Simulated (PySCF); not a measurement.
Identify the unknown among the candidates.

All candidates are C3H16Si4.

* Rotational structure: rotational constants A, B, C: 0.937, 0.907, 0.807 GHz [GFN2-xTB]
* Dipole: 1.17 D [PBE0/pcSseg-1]
* 13C NMR: chemical shifts (computed TMS as zero) by class: 25.3 (2 C), 20.3 (1 C) ppm [GIAO PBE0/pcSseg-1]
* NMR, other nuclei: isotropic shieldings of nuclei other than C and H, by class: 429 (1 Si), 462 (3 Si) ppm [GIAO PBE0/pcSseg-1]
* 1H NMR: chemical shifts (computed TMS as zero) by class: 3.54 (9 H), 1.20 (1 H), 1.17 (6 H) ppm [GIAO PBE0/pcSseg-1]

Gas-phase values; electronic properties from PySCF, density fitting. Levels stand in brackets. Isolated species at its GFN2-xTB geometry, gas phase. Each NMR value is the plain mean over a class of atoms that symmetry, rotation or inversion makes alike.

Question: Which candidate is it?
A. `CC(C)[Si]([SiH3])([SiH3])[SiH3]`
B. `[SiH3]C[C@@H]([SiH3])C[SiH2][SiH3]`
C. `C[SiH2][C@H]([SiH3])[SiH2]C[SiH3]`
D. `CCC[SiH2][SiH2][SiH2][SiH3]`
E. `C[SiH2]C[SiH2][Si@H](C)[SiH3]`

Answer: A. It is `CC(C)[Si]([SiH3])([SiH3])[SiH3]`. Numbering: `[CH3:1][CH:2]([CH3:3])[Si:4]([SiH3:5])([SiH3:6])[SiH3:7]`. Its formula, C3H16Si4, gives 0 degrees of unsaturation, so no ring and no π bond. 3 carbons fall into 2 classes; from least to most shielded: methyl carbon [C1/C3] (25.3 ppm, 2 C), sp3 carbon bound to silicon [C2] (20.3 ppm). Hydrogen classes from least to most shielded: 9 H on 3 SiH3 silicons, Si5/Si6/Si7 (3.54 ppm), 1 H on an sp3 carbon bound to silicon, C2 (1.20 ppm), 6 H on 2 methyl carbons, C1/C3 (1.17 ppm, a mean of values up to 0.5 ppm apart in this geometry). The other shieldings belong to: 429 ppm, four-coordinate silicon [Si4]; 462 ppm, SiH3 silicon [Si5/Si6/Si7]. By its constants the optimised geometry is an asymmetric top.

The others, at the same levels:
- `CCC[SiH2][SiH2][SiH2][SiH3]` fails: it has 3 carbon classes against 2; its computed 13C shifts are 26.3 (1 C), 21.2 (1 C), 16.5 (1 C) ppm, 1H shifts are 3.84 (2 H), 3.48 (3 H), 3.45 (2 H), 3.44 (2 H), 1.45 (2 H), 1.15 (3 H), 0.66 (2 H) ppm and rotational constant A is 2.623 GHz (against 0.937 GHz).
- `C[SiH2][C@H]([SiH3])[SiH2]C[SiH3]` fails: it has 3 carbon classes against 2; its computed 13C shifts are -8.5 (1 C), -12.1 (1 C), -15.9 (1 C) ppm, 1H shifts are 4.52 (1 H), 4.50 (1 H), 4.43 (1 H), 4.39 (1 H), 4.04 (3 H), 3.97 (3 H), 0.16 (3 H), 0.06 (1 H), -0.25 (1 H), -0.75 (1 H) ppm and rotational constant A is 1.442 GHz (against 0.937 GHz).
- `C[SiH2]C[SiH2][Si@H](C)[SiH3]` fails: it has 3 carbon classes against 2; its computed 13C shifts are -3.5 (1 C), -8.4 (1 C), -11.0 (1 C) ppm, 1H shifts are 4.23 (1 H), 4.22 (1 H), 4.11 (1 H), 4.01 (1 H), 3.91 (1 H), 3.45 (3 H), 0.25 (3 H), 0.19 (3 H), -0.31 (1 H), -0.38 (1 H) ppm and rotational constant A is 1.945 GHz (against 0.937 GHz).
- `[SiH3]C[C@@H]([SiH3])C[SiH2][SiH3]` fails: it has 3 carbon classes against 2; its computed 13C shifts are 19.8 (1 C), 15.2 (1 C), 14.2 (1 C) ppm, 1H shifts are 4.23 (1 H), 3.97 (1 H), 3.86 (3 H), 3.85 (3 H), 3.45 (3 H), 1.47 (1 H), 1.33 (1 H), 1.20 (1 H), 1.05 (1 H), 1.02 (1 H) ppm and rotational constant A is 1.408 GHz (against 0.937 GHz).

Each candidate is one conformer, not necessarily the lowest. The conformers computed, where there is a choice (atom-mapped SMILES and torsion angles):
- `[CH3:1][CH:2]([CH3:3])[Si:4]([SiH3:5])([SiH3:6])[SiH3:7]`: C1–C2–Si4–Si5 57°
- `[CH3:1][CH2:2][CH2:3][SiH2:4][SiH2:5][SiH2:6][SiH3:7]`: C1–C2–C3–Si4 180°, C2–C3–Si4–Si5 180°, C3–Si4–Si5–Si6 -177°, Si4–Si5–Si6–Si7 57°
- `[CH3:1][SiH2:2][C@H:3]([SiH3:4])[SiH2:5][CH2:6][SiH3:7]`: C1–Si2–C3–Si4 66°, Si2–C3–Si5–C6 -56°, C3–Si5–C6–Si7 -55°
- `[CH3:1][SiH2:2][CH2:3][SiH2:4][Si@H:5]([CH3:6])[SiH3:7]`: C1–Si2–C3–Si4 178°, Si2–C3–Si4–Si5 173°, C3–Si4–Si5–C6 42°
- `[SiH3:1][CH2:2][C@@H:3]([SiH3:4])[CH2:5][SiH2:6][SiH3:7]`: Si1–C2–C3–Si4 -69°, C2–C3–C5–Si6 61°, C3–C5–Si6–Si7 44°

Cost: 5 timed runs behind this (PBE0/pcSseg-1 NMR shielding; inputs of 23 atoms) took 46 s to 1.9 min of wall time each (median 87 s), on one thread of various Arm Neoverse processors. The hosts were shared, so the times are rough.
